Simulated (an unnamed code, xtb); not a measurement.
One start relaxed at several levels (xtb for GFN2-xTB, else the unnamed code in def2-TZVP with def2 ECPs; the unnamed code runs restricted): In2(CH3)2, start arrangement: trans-bent.

```xyz
10

In    -0.4388    -0.9302    -0.9791
In     0.4388     0.9302     0.9791
C     -0.6756    -3.0395    -0.4499
H     -1.0174    -3.5985    -1.3216
H      0.2840    -3.4419    -0.1155
H     -1.4118    -3.1342     0.3522
C      0.6756     3.0395     0.4499
H      1.0174     3.5985     1.3216
H      1.4118     3.1342    -0.3522
H     -0.2840     3.4419     0.1155
```
Charge 0, spin multiplicity 1.

Bonds are judged by distance (1.2 times the sum of covalent radii, 1.32 for bridging hydrogen, 1.5 where pieces are held stiffly; atoms across a flat four-ring of two O, N, S or halogen bridges, and doubly bridged s-block atoms, are not joined).

```tsv
level	first stationary point	lowering from it (kcal/mol)	final structure	point group	C–In bonds (Å)	In–In bonds (Å)	C–H bonds (Å)	lowest mode (cm⁻¹)	rough cost (core-s, shared machine)
GFN2-xTB	minimum of the loosely bound pieces	0.0	complex of CH3In + CH3In (closest contact In···H 2.8 Å)	C2h	2.377	-	1.098 to 1.107	56	-
PBE0-D3(BJ)	minimum	0.0	___	C2h	___	___	___	36	200
```

Task: Estimate the withheld PBE0-D3(BJ) entries.

Result: 
- PBE0-D3(BJ), final structure: network as at the start; three-dimensional, 9 bonds (2 C with 4 neighbours, 2 In with 2 neighbours) [CH3][In][In][CH3]
- PBE0-D3(BJ), C–In bonds (Å): 2.210
- PBE0-D3(BJ), In–In bonds (Å): 3.002
- PBE0-D3(BJ), C–H bonds (Å): 1.093 to 1.094

Spin–orbit coupling is left out, which matters for heavy atoms.
GFN2-xTB: Distances between the pieces and their soft modes are only loosely converged.
PBE0-D3(BJ): Another start of this set ends 1.90 kcal/mol lower at this level ([CH3][In]([CH3])[In]; Cs).
